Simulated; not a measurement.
Problem. Species: the radium ion Ra10+. Configuration: [Xe] 4f14 5d10 (the NIST ground configuration). Calculated with a radial shooting solver on a logarithmic mesh with Libxc functionals: Dirac Kohn-Sham, LDA (Slater exchange, Perdew-Wang correlation), spin-unpolarised, spherical densities, finite nucleus; Fermi nuclear charge, rms radius 5.7211 fm. Some entries of the table are withheld. Estimate them.

orbital  occ.  eigenvalue (hartree)  <1/r> (bohr^-1)  r(max) (bohr)
1s1/2       2             -3820.457            113.3       0.008792
2s1/2       2             -705.5889            28.39        0.05194
2p1/2       2             -680.2945            28.38        0.03743
2p3/2       4             -567.4002            21.64        0.04587
3s1/2       2             -178.7074            10.37         0.1463
3p1/2       2             -167.0733            10.29         0.1357
3p3/2       4             -141.3791            8.520         0.1526
3d3/2       4             -122.3763              (1)         0.1177
3d5/2       6             -117.0424              (2)         0.1222
4s1/2       2             -47.51534            4.439            (3)
4p1/2       2             -42.32560            4.334         0.3229
4p3/2       4             -35.76955            3.719         0.3563
4d3/2       4             -27.34059            3.536         0.3449
4d5/2       6             -26.12130            3.404         0.3548
4f5/2       6             -15.07546            3.117         0.3053
4f7/2       8             -14.77171            3.067         0.3096
5s1/2       2             -13.70319            1.941         0.6880
5p1/2       2             -11.75171            1.832         0.7113
5p3/2       4             -10.27463            1.610         0.7833
5d3/2       4                   (4)            1.396            (5)
5d5/2       6                   (6)            1.352            (7)

Solution. 
(1) 3d3/2 <1/r> (bohr^-1): 8.425
(2) 3d5/2 <1/r> (bohr^-1): 8.051
(3) 4s1/2 r(max) (bohr): 0.3266
(4) 5d3/2 eigenvalue (hartree): -7.39079
(5) 5d3/2 r(max) (bohr): 0.8588
(6) 5d5/2 eigenvalue (hartree): -7.17011
(7) 5d5/2 r(max) (bohr): 0.8827

The run behind this needed 0.17 s of wall time on one thread (processor not recorded).
